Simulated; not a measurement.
A further run on cis-[Ni(H2O)2(en)2]2+ (C4H20N4NiO2²⁺).

```yaml
crystal:
  periodic: [false, false, false]
  atoms:
    - {symbol: Ni, position_ang: [0.287460, 0.000181, 0.287127]}
    - {symbol: O, position_ang: [0.403967, 0.009489, 2.480476]}
    - {symbol: H, position_ang: [1.078302, 0.472975, 3.015967]}
    - {symbol: H, position_ang: [-0.116723, -0.500850, 3.131259]}
    - {symbol: O, position_ang: [2.480239, -0.014071, 0.403541]}
    - {symbol: H, position_ang: [3.010645, -0.461157, 1.092930]}
    - {symbol: H, position_ang: [3.133793, 0.489929, -0.119888]}
    - {symbol: N, position_ang: [-1.812756, 0.169423, 0.418596]}
    - {symbol: C, position_ang: [-2.107384, 1.554920, 0.879270]}
    - {symbol: C, position_ang: [-1.191260, 2.523501, 0.146255]}
    - {symbol: N, position_ang: [0.220540, 2.110432, 0.366601]}
    - {symbol: H, position_ang: [-2.280136, 0.006753, -0.487392]}
    - {symbol: H, position_ang: [-2.257521, -0.507049, 1.057214]}
    - {symbol: H, position_ang: [-3.171844, 1.830091, 0.728050]}
    - {symbol: H, position_ang: [-1.908642, 1.595488, 1.969627]}
    - {symbol: H, position_ang: [-1.392985, 2.496960, -0.945437]}
    - {symbol: H, position_ang: [-1.383273, 3.565003, 0.478926]}
    - {symbol: H, position_ang: [0.511541, 2.408895, 1.310481]}
    - {symbol: H, position_ang: [0.839564, 2.629119, -0.273856]}
    - {symbol: N, position_ang: [0.367873, -2.109929, 0.220166]}
    - {symbol: C, position_ang: [0.147226, -2.523441, -1.191406]}
    - {symbol: C, position_ang: [0.879275, -1.554657, -2.108082]}
    - {symbol: N, position_ang: [0.418500, -0.169213, -1.813174]}
    - {symbol: H, position_ang: [1.312888, -2.405710, 0.510258]}
    - {symbol: H, position_ang: [-0.270927, -2.630119, 0.839633]}
    - {symbol: H, position_ang: [0.480615, -3.564733, -1.383335]}
    - {symbol: H, position_ang: [-0.944571, -2.497754, -1.392701]}
    - {symbol: H, position_ang: [1.969783, -1.595096, -1.910205]}
    - {symbol: H, position_ang: [0.727267, -1.829857, -3.172415]}
    - {symbol: H, position_ang: [-0.487941, -0.006890, -2.279797]}
    - {symbol: H, position_ang: [1.056464, 0.507390, -2.258698]}
basis:
  gaussian: {orbitals: 6-31G}
total_charge: 2
magnetization: {spin_polarized: true, initial_magnetization: 2}
hamiltonian: {xc: {name: BLYP}, dispersion: d3bjatm}
scf: {lower_state_search: off}
output: {forces: true}
```

```sh
$ dft run in.yaml --threads 2 --pin off --events-out ev --progress --plain --max-ram 22528MiB --backend cuda --devices 0, --max-vram 18GiB
```

Output, abridged:

```
Functional definition: BLYP
2746 factors; their error is unknown
mean field evaluation 1: about -55481.0009 eV, gradient 1.3e2 eV
mean field evaluation 2: about -54468.0676 eV, gradient 3.8e2 eV
mean field evaluation 4: about -55475.3614 eV, gradient 1.5e2 eV
mean field evaluation 8: about -55547.3165 eV, gradient 4.4e-1 eV
mean field -55547.12579031 eV, -2041.3192215999 hartree, gradient 2.4e-6 eV, S^2 2.001818; 0 other end points of the search recorded, 0 dependent functions left out
reference -55547.12625009 eV, -2041.3192384962 hartree; 58, 56 occupied and 101, 103 virtual orbitals, 2746 factors
Total energy: -55548.96273624 eV, -2041.3867281175 hartree
Atom 0 at     0.287460     0.000181     0.287127 Å, force    -0.139930    -0.000447    -0.140324 eV/Å
Atom 1 at     0.403967     0.009489     2.480476 Å, force     0.075592     0.001871     0.271044 eV/Å
Atom 2 at     1.078302     0.472975     3.015967 Å, force     0.501590     0.419898    -0.011733 eV/Å
Atom 3 at    -0.116723    -0.500850     3.131259 Å, force    -0.531164    -0.433401     0.084951 eV/Å
Atom 4 at     2.480239    -0.014071     0.403541 Å, force     0.274280    -0.001291     0.079524 eV/Å
Atom 5 at     3.010645    -0.461157     1.092930 Å, force    -0.018829    -0.408389     0.505112 eV/Å
Atom 6 at     3.133793     0.489929    -0.119888 Å, force     0.088283     0.420328    -0.539016 eV/Å
Atom 7 at    -1.812756     0.169423     0.418596 Å, force    -0.428218    -0.742335    -0.227512 eV/Å
Atom 8 at    -2.107384     1.554920     0.879270 Å, force    -0.491301     0.651601     0.655376 eV/Å
Atom 9 at    -1.191260     2.523501     0.146255 Å, force    -0.732138     0.621706    -0.502366 eV/Å
Atom 10 at     0.220540     2.110432     0.366601 Å, force     0.804300     0.352009     0.241186 eV/Å
Atom 11 at    -2.280136     0.006753    -0.487392 Å, force     0.105077     0.005394    -0.128706 eV/Å
Atom 12 at    -2.257521    -0.507049     1.057214 Å, force     0.131645    -0.065399     0.091007 eV/Å
Atom 13 at    -3.171844     1.830091     0.728050 Å, force     0.234971    -0.063792     0.012043 eV/Å
Atom 14 at    -1.908642     1.595488     1.969627 Å, force    -0.050529     0.001067    -0.220205 eV/Å
Atom 15 at    -1.392985     2.496960    -0.945437 Å, force     0.049685    -0.009647     0.204756 eV/Å
Atom 16 at    -1.383273     3.565003     0.478926 Å, force     0.058314    -0.227376    -0.048448 eV/Å
Atom 17 at     0.511541     2.408895     1.310481 Å, force     0.001312    -0.105218     0.088596 eV/Å
Atom 18 at     0.839564     2.629119    -0.273856 Å, force     0.034058    -0.139686    -0.133197 eV/Å
Atom 19 at     0.367873    -2.109929     0.220166 Å, force     0.242579    -0.351511     0.804898 eV/Å
Atom 20 at     0.147226    -2.523441    -1.191406 Å, force    -0.502397    -0.621670    -0.731146 eV/Å
Atom 21 at     0.879275    -1.554657    -2.108082 Å, force     0.655967    -0.651890    -0.491432 eV/Å
Atom 22 at     0.418500    -0.169213    -1.813174 Å, force    -0.228235     0.742610    -0.427640 eV/Å
Atom 23 at     1.312888    -2.405710     0.510258 Å, force     0.087552     0.106846     0.000509 eV/Å
Atom 24 at    -0.270927    -2.630119     0.839633 Å, force    -0.133013     0.138898     0.033861 eV/Å
Atom 25 at     0.480615    -3.564733    -1.383335 Å, force    -0.048607     0.227244     0.058270 eV/Å
Atom 26 at    -0.944571    -2.497754    -1.392701 Å, force     0.204677     0.009742     0.049455 eV/Å
Atom 27 at     1.969783    -1.595096    -1.910205 Å, force    -0.220366    -0.000775    -0.050092 eV/Å
Atom 28 at     0.727267    -1.829857    -3.172415 Å, force     0.011917     0.063911     0.234753 eV/Å
Atom 29 at    -0.487941    -0.006890    -2.279797 Å, force    -0.128661    -0.005531     0.105039 eV/Å
Atom 30 at     1.056464     0.507390    -2.258698 Å, force     0.091589     0.065235     0.131437 eV/Å
Dipole moment:     0.399923     0.004286     0.404699 e Å
Checks for a lower state left out: stability, starts, cluster_reference, orbital_swaps, neighbouring_geometries, increment
```

Hardware: 2 threads of AMD EPYC 7R13 on a shared host and a share (18 GiB) of an NVIDIA H100 80GB HBM3. Wall time 3.4 s, peak host memory 0.91 GiB.

The 6-31G sets use Cartesian d functions.

The dipole of an ion depends on the origin.
